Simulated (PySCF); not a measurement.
## Peak assignment

Geometry (Å), atoms numbered from 1 in this order:
```xyz
14

Sn    0.539    0.758    0.412
H     0.571    0.767    2.134
H     2.166    0.750   -0.155
C    -0.471    2.522   -0.301
H     0.009    3.425    0.101
H    -1.523    2.509    0.018
H    -0.435    2.561   -1.399
C    -0.462   -1.037   -0.269
C     0.265   -2.323    0.101
H    -0.583   -0.949   -1.361
H    -1.477   -1.019    0.160
H    -0.273   -3.215   -0.262
H     1.279   -2.359   -0.329
H     0.373   -2.433    1.192
```

Computational details: GIAO KT2/pcSseg-1 (def2-TZVP on Sn) shieldings, PBE0-D3(BJ)/def2-SVP structure, in PySCF 2.14.0 with density-fitted response routines (in vacuum, equivalent nuclei averaged, one computed conformer, scalar relativity only through the core potential).

References, each an isolated molecule treated in the same way: ¹³C (σref 183.22) and ¹H (σref 31.18) vs TMS.

Problem. Assign these signals to the numbered atoms. ¹³C{¹H} NMR (computed): δ 14.9, 9.6, -9.4.

Solution. 
14.9 → C9, carbon bonded to C, 3 H
9.6 → C8, carbon bonded to C, Sn, 2 H
-9.4 → C4, carbon bonded to Sn, 3 H

Problem. Assign these signals to the numbered atoms. ¹H NMR (400 MHz, computed): δ 4.60 (m, 2H), 1.32 (t, 3H), 1.02 (m, 2H), 0.20 (t, 3H).

Solution. 
4.60 → H2/H3, hydrogen on a Sn bonded to 2 C
1.32 → H12/H13/H14, hydrogen on a carbon bonded to C
1.02 → H10/H11, hydrogen on a carbon bonded to C, Sn
0.20 → H5/H6/H7, hydrogen on a carbon bonded to Sn

Sn is described by an effective core potential, so it has no shielding of its own here; spin–orbit effects on the atoms bonded to it, which can be large, are absent, and the values of these neighbours are rough. Shifts are as computed, not scaled to solution data. Of 1211 compounds with measured shifts, 218 miss one by over three times the rms of a fit or turn the order of signals round; such compounds aren't used in these exercises. Multiplicities follow the n + 1 count of equivalent neighbours, as no J values were calculated; m marks all less simple cases, F and P coupling included.

The KT2/pcSseg-1 Sn:def2-TZVP NMR shielding run behind this (14 atoms in its input) took 58 s of wall time on one thread of AMD EPYC, with a peak memory of 0.74 GiB. The host was shared with other jobs, which can slow a run.
